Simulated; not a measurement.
Input (SVWN5/def2-TZVP):

Input:
```yaml
crystal:
  periodic: [false, false, false]
  atoms:
    - {symbol: N, position_ang: [-1.06616376, 0.26085306, 0.21523175]}
    - {symbol: C, position_ang: [0.14270879, -0.03491586, -0.02880933]}
    - {symbol: O, position_ang: [1.21557910, -0.29740978, -0.24539496]}
    - {symbol: H, position_ang: [-1.63611033, -0.34254441, 0.80947549]}
    - {symbol: H, position_ang: [-1.48162886, 1.10534638, -0.18008208]}
basis:
  gaussian:
    orbitals: def2-TZVP
hamiltonian:
  xc: {name: SVWN5}
total_charge: 1
relax: {f_tol: 0.003, max_steps: 100}
```

Output:

```
Functional definition: SVWN5
integrals: 0.02 GiB planned
574 factors; their error is unknown
mean field: 0.21 GiB planned
mean field evaluation 1: about -4549.2404 eV, gradient 9.6e1 eV
mean field evaluation 2: about -4521.7019 eV, gradient 1.5e2 eV
mean field evaluation 4: about -4563.3122 eV, gradient 1.5e1 eV
mean field evaluation 8: about -4563.7386 eV, gradient 1.3e-1 eV
mean field evaluation 16: about -4563.7303 eV, gradient 9.1e-5 eV
mean field -4563.73031180 eV, -167.7139955512 hartree, gradient 3.0e-6 eV, S^2 0.000000; 0 other end points of the search recorded, 0 dependent functions left out
the calculation of the forces begins
reference -4563.73033108 eV, -167.7139962597 hartree; 11, 11 occupied and 94, 94 virtual orbitals, 574 factors
relax step   1: F+E_penalty+E_count = -4563.73031180 eV  Δ(F+E_penalty+E_count) = +0.000e0 eV  max|allowed force component| = 9.215e-1 eV/Å  Δτ_max = 0.0000 Å  (28 SCF iters, accepted)
these checks for a lower state are left out or cut short: starts, cluster_reference, orbital_swaps, neighbouring_geometries, increment
integrals: 0.02 GiB planned
574 factors; their error is unknown
mean field: 0.21 GiB planned
mean field -4563.73855595 eV, -167.7142985181 hartree, gradient 1.1e-5 eV, S^2 0.000000; 0 other end points of the search recorded, 0 dependent functions left out
the calculation of the forces begins
reference -4563.73857532 eV, -167.7142992300 hartree; 11, 11 occupied and 94, 94 virtual orbitals, 574 factors
relax step   2: F+E_penalty+E_count = -4563.73855595 eV  Δ(F+E_penalty+E_count) = -8.244e-3 eV  max|allowed force component| = 2.905e-1 eV/Å  Δτ_max = 0.0076 Å  (32 SCF iters, accepted)
these checks for a lower state are left out or cut short: starts, cluster_reference, orbital_swaps, neighbouring_geometries, increment
integrals: 0.02 GiB planned
574 factors; their error is unknown
mean field: 0.21 GiB planned
mean field evaluation 32: about -4563.7393 eV, gradient 4.0e-3 eV
mean field -4563.73931151 eV, -167.7143262845 hartree, gradient 1.1e-5 eV, S^2 0.000000; 0 other end points of the search recorded, 0 dependent functions left out
the calculation of the forces begins
reference -4563.73933092 eV, -167.7143269977 hartree; 11, 11 occupied and 94, 94 virtual orbitals, 574 factors
relax step   3: F+E_penalty+E_count = -4563.73931151 eV  Δ(F+E_penalty+E_count) = -7.556e-4 eV  max|allowed force component| = 2.956e-2 eV/Å  Δτ_max = 0.0029 Å  (32 SCF iters, accepted)
these checks for a lower state are left out or cut short: starts, cluster_reference, orbital_swaps, neighbouring_geometries, increment
integrals: 0.02 GiB planned
574 factors; their error is unknown
mean field: 0.22 GiB planned
mean field -4563.73934071 eV, -167.7143273576 hartree, gradient 1.1e-5 eV, S^2 0.000000; 0 other end points of the search recorded, 0 dependent functions left out
the calculation of the forces begins
reference -4563.73936012 eV, -167.7143280709 hartree; 11, 11 occupied and 94, 94 virtual orbitals, 574 factors
relax step   4: F+E_penalty+E_count = -4563.73934071 eV  Δ(F+E_penalty+E_count) = -2.920e-5 eV  max|allowed force component| = 1.580e-2 eV/Å  Δτ_max = 0.0007 Å  (33 SCF iters, accepted)
these checks for a lower state are left out or cut short: starts, cluster_reference, orbital_swaps, neighbouring_geometries, increment
integrals: 0.02 GiB planned
574 factors; their error is unknown
mean field: 0.22 GiB planned
mean field -4563.73935843 eV, -167.7143280085 hartree, gradient 1.1e-5 eV, S^2 0.000000; 0 other end points of the search recorded, 0 dependent functions left out
the calculation of the forces begins
reference -4563.73937784 eV, -167.7143287219 hartree; 11, 11 occupied and 94, 94 virtual orbitals, 574 factors
relax step   5: F+E_penalty+E_count = -4563.73935843 eV  Δ(F+E_penalty+E_count) = -1.771e-5 eV  max|allowed force component| = 1.596e-2 eV/Å  Δτ_max = 0.0012 Å  (34 SCF iters, accepted)
these checks for a lower state are left out or cut short: starts, cluster_reference, orbital_swaps, neighbouring_geometries, increment
integrals: 0.02 GiB planned
574 factors; their error is unknown
mean field: 0.22 GiB planned
mean field -4563.73936022 eV, -167.7143280746 hartree, gradient 1.1e-5 eV, S^2 0.000000; 0 other end points of the search recorded, 0 dependent functions left out
the calculation of the forces begins
reference -4563.73937964 eV, -167.7143287879 hartree; 11, 11 occupied and 94, 94 virtual orbitals, 574 factors
relax step   6: F+E_penalty+E_count = -4563.73936022 eV  Δ(F+E_penalty+E_count) = -1.798e-6 eV  max|allowed force component| = 5.497e-3 eV/Å  Δτ_max = 0.0002 Å  (33 SCF iters, accepted)
these checks for a lower state are left out or cut short: starts, cluster_reference, orbital_swaps, neighbouring_geometries, increment
integrals: 0.02 GiB planned
574 factors; their error is unknown
mean field: 0.21 GiB planned
mean field evaluation 64: about -4563.7394 eV, gradient 4.0e-3 eV
mean field -4563.73936041 eV, -167.7143280815 hartree, gradient 1.1e-5 eV, S^2 0.000000; 0 other end points of the search recorded, 0 dependent functions left out
the calculation of the forces begins
reference -4563.73937982 eV, -167.7143287949 hartree; 11, 11 occupied and 94, 94 virtual orbitals, 574 factors
relax step   7: F+E_penalty+E_count = -4563.73936041 eV  Δ(F+E_penalty+E_count) = -1.885e-7 eV  max|allowed force component| = 3.365e-5 eV/Å  Δτ_max = 0.0001 Å  (33 SCF iters, accepted)
integrals: 0.02 GiB planned
574 factors; their error is unknown
mean field: 0.21 GiB planned
mean field -4563.73936041 eV, -167.7143280815 hartree, gradient 1.1e-5 eV, S^2 0.000000; 1 other end points of the search recorded, 0 dependent functions left out
the calculation of the forces begins
reference -4563.73937982 eV, -167.7143287949 hartree; 11, 11 occupied and 94, 94 virtual orbitals, 574 factors
Total energy: -4563.73937982 eV, -167.7143287949 hartree
Atom 0 at    -1.061146     0.259625     0.214219 Å, force     0.000030    -0.000007    -0.000006 eV/Å
Atom 1 at     0.142262    -0.034807    -0.028719 Å, force     0.000025    -0.000006    -0.000005 eV/Å
Atom 2 at     1.220596    -0.298637    -0.246408 Å, force    -0.000034     0.000008     0.000007 eV/Å
Atom 3 at    -1.641651    -0.348366     0.815224 Å, force    -0.000011     0.000004     0.000001 eV/Å
Atom 4 at    -1.485677     1.113514    -0.183894 Å, force    -0.000011     0.000001     0.000003 eV/Å
Dipole moment:    -0.812106     0.198694     0.163944 e Å
```

It need not be the lowest isomer of its formula.
